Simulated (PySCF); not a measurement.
Cost against size for one kind of job: GIAO PBE0/pcSseg-1 NMR shielding, non-relativistic, gas phase in PySCF 2.14.0, density-fitted response routines; work: shieldings, ring-centre shieldings, charges and field gradients. Hardware: one thread, Arm Neoverse V2 (aarch64), no GPU, shared host. Other jobs ran on the host; a repeat could differ by tens of per cent or more. Peak memory is the resident size of the whole Python process, interpreter and libraries included.

```
                   species (SMILES)  atoms  electrons  basis functions  SCF cycles  wall time  peak memory
                 FC(F)(F)C1C=CPC=C1     16         84              207          14       41 s     0.96 GiB
C=C[B@-]1(C)[PH2+][B@@H-](C)[PH2+]1     22         78              220          14       43 s      1.0 GiB
    C=CC[B-]1(C)[PH2+][BH2-][PH2+]1     22         78              220          14          ?            ?
                CC(C)(C)[SiH]1OCCO1     23         80              230          13       37 s      1.1 GiB
    O=C[C@@H]1CC[O][GeH2][C@H](F)O1     19        104              239          13       65 s      1.1 GiB
  O=C[C@@H]1O[C@H](F)OC[CH2][GeH2]1     19        104              239          13          ?            ?
```

Estimate the withheld figures.

`C=CC[B-]1(C)[PH2+][BH2-][PH2+]1`: 43 s, 0.98 GiB; `O=C[C@@H]1O[C@H](F)OC[CH2][GeH2]1`: 66 s, 1.1 GiB.
